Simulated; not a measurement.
Program: an electronic-structure code.

The input (input.yaml):

```yaml
crystal:
  periodic: [false, false, false]
  atoms:
    - { symbol: Si, position_ang: [-1.120407, 0.654376, 1.117467] }
    - { symbol: O, position_ang: [0.013894, 1.122452, -0.031437] }
    - { symbol: C, position_ang: [0.984506, 0.243298, -0.44089] }
    - { symbol: C, position_ang: [0.659376, -0.943173, -1.229912] }
    - { symbol: O, position_ang: [0.994126, -1.02384, 0.168205] }
    - { symbol: H, position_ang: [-1.985616, 1.852766, 1.250625] }
    - { symbol: H, position_ang: [-1.945994, -0.49598, 0.656811] }
    - { symbol: H, position_ang: [-0.498452, 0.335779, 2.428664] }
    - { symbol: H, position_ang: [1.956627, 0.726793, -0.533907] }
    - { symbol: H, position_ang: [1.392937, -1.386577, -1.901859] }
    - { symbol: H, position_ang: [-0.385595, -1.142993, -1.463268] }
basis:
  gaussian: { orbitals: "6-31G*" }
hamiltonian:
  xc: pbe0
neb:
  order_check: false
  images: 0
  f_tol: 0.05
  max_iterations: 8
  final_atoms:
    - { symbol: Si, position_ang: [-1.24309124, 0.6037447, 1.0102311] }
    - { symbol: O, position_ang: [-0.46954315, 0.91302436, -0.44976978] }
    - { symbol: C, position_ang: [0.76420292, 0.36953602, -0.7056789] }
    - { symbol: C, position_ang: [0.94216181, -1.06781127, -0.9022503] }
    - { symbol: O, position_ang: [1.34096907, -0.40798476, 0.31382816] }
    - { symbol: H, position_ang: [-0.48777992, 1.13517688, 2.1741258] }
    - { symbol: H, position_ang: [-2.53088959, 1.32857937, 0.87352047] }
    - { symbol: H, position_ang: [-1.51984616, -0.84653386, 1.20333899] }
    - { symbol: H, position_ang: [1.4315936, 1.08530907, -1.18513045] }
    - { symbol: H, position_ang: [1.76431318, -1.45256802, -1.50416401] }
    - { symbol: H, position_ang: [0.07331148, -1.71757148, -0.80755208] }
  initial_path:
    images:
      - { positions_ang: [[-1.120407, 0.654376, 1.117467], [0.013894, 1.122452, -0.031437], [0.984506, 0.243298, -0.44089], [0.659376, -0.943173, -1.229912], [0.994126, -1.02384, 0.168205], [-1.985616, 1.852766, 1.250625], [-1.945994, -0.49598, 0.656811], [-0.498452, 0.335779, 2.428664], [1.956627, 0.726793, -0.533907], [1.392937, -1.386577, -1.901859], [-0.385595, -1.142993, -1.463268]] }
      - { positions_ang: [[-1.06249641, 0.73376019, 1.21342117], [-0.06211462, 1.01850517, -0.04408505], [0.85485867, 0.0532779, -0.38675949], [0.73125527, -0.88839014, -1.38517914], [0.65695111, -1.18680218, -0.15869707], [-2.12288157, 1.34982103, 1.24114072], [-1.38825585, -0.30405477, 1.23726899], [-0.69158427, 0.99455854, 2.23038725], [1.79870254, 0.3232781, -0.21059079], [1.51092447, -1.32562492, -1.9242935], [-0.15995734, -0.82542792, -1.79211409]] }
      - { positions_ang: [[-1.00458581, 0.81314437, 1.30937534], [-0.13812324, 0.91455834, -0.0567331], [0.72521134, -0.1367422, -0.33262898], [0.80313455, -0.83360728, -1.54044628], [0.31977621, -1.34976436, -0.48559915], [-2.26014714, 0.84687606, 1.23165643], [-0.8305177, -0.11212955, 1.81772698], [-0.88471654, 1.65333808, 2.03211051], [1.64077808, -0.08023679, 0.11272542], [1.62891193, -1.26467284, -1.946728], [0.06568031, -0.50786284, -2.12096018]] }
      - { positions_ang: [[-0.94667522, 0.89252856, 1.40532951], [-0.21413186, 0.81061151, -0.06938115], [0.59556401, -0.3267623, -0.27849848], [0.87501382, -0.77882441, -1.69571342], [-0.01739868, -1.51272654, -0.81250122], [-2.39741271, 0.34393108, 1.22217215], [-0.27277955, 0.07979568, 2.39818497], [-1.0778488, 2.31211762, 1.83383376], [1.48285362, -0.48375169, 0.43604164], [1.7468994, -1.20372076, -1.9691625], [0.29131797, -0.19029776, -2.44980626]] }
      - { positions_ang: [[-1.04548056, 0.79626727, 1.27363004], [-0.29926895, 0.84474913, -0.19617736], [0.65177698, -0.09466286, -0.42089195], [0.89739648, -0.87515337, -1.43122571], [0.43539057, -1.14447928, -0.43705809], [-1.76086845, 0.60767968, 1.53949004], [-1.0254829, 0.49605691, 1.88996347], [-1.22518126, 1.25923379, 1.62366884], [1.46576694, 0.03926856, -0.10434906], [1.75270399, -1.28666984, -1.814163], [0.21864914, -0.699389, -1.9023882]] }
      - { positions_ang: [[-1.1442859, 0.70000599, 1.14193057], [-0.38440605, 0.87888675, -0.32297357], [0.70798995, 0.13743658, -0.56328543], [0.91977915, -0.97148232, -1.16673801], [0.88817982, -0.77623202, -0.06161497], [-1.12432419, 0.87142828, 1.85680792], [-1.77818625, 0.91231814, 1.38174197], [-1.37251371, 0.20634996, 1.41350392], [1.44868027, 0.56228881, -0.64473975], [1.75850858, -1.36961893, -1.65916351], [0.14598031, -1.20848024, -1.35497014]] }
      - { positions_ang: [[-1.24309124, 0.6037447, 1.0102311], [-0.46954315, 0.91302436, -0.44976978], [0.76420292, 0.36953602, -0.7056789], [0.94216181, -1.06781127, -0.9022503], [1.34096907, -0.40798476, 0.31382816], [-0.48777992, 1.13517688, 2.1741258], [-2.53088959, 1.32857937, 0.87352047], [-1.51984616, -0.84653386, 1.20333899], [1.4315936, 1.08530907, -1.18513045], [1.76431318, -1.45256802, -1.50416401], [0.07331148, -1.71757148, -0.80755208]] }
```

Launched with:

```bash
$ dft run input.yaml --threads 1 --pin off --max-ram 2048MiB --backend cpu --events-out ev --progress --plain --runs-dir out
```

Problem. Does this input run?

Solution. The input was rejected before any iteration.

```
Error: 2 input errors — fix all and re-run
  1. invalid value for `neb.images`: must be ≥ 1; got 0
  2. invalid value for `neb.initial_path`: its number of entries is 7 where neb.images is 0 — a listed band holds both endpoints and every movable image in path order, neb.images + 2 = 2 entries, and is never re-spaced: set neb.images to 5, or list 2 entries
```

Timing: the PBE0/6-31G* path search behind this (11 atoms in its input) lasted 0.03 s of wall time on one thread of Intel Xeon Platinum 8488C (Sapphire Rapids), with a peak memory of 0.051 GiB. The host was shared, so the time is rough. The program was a development build.
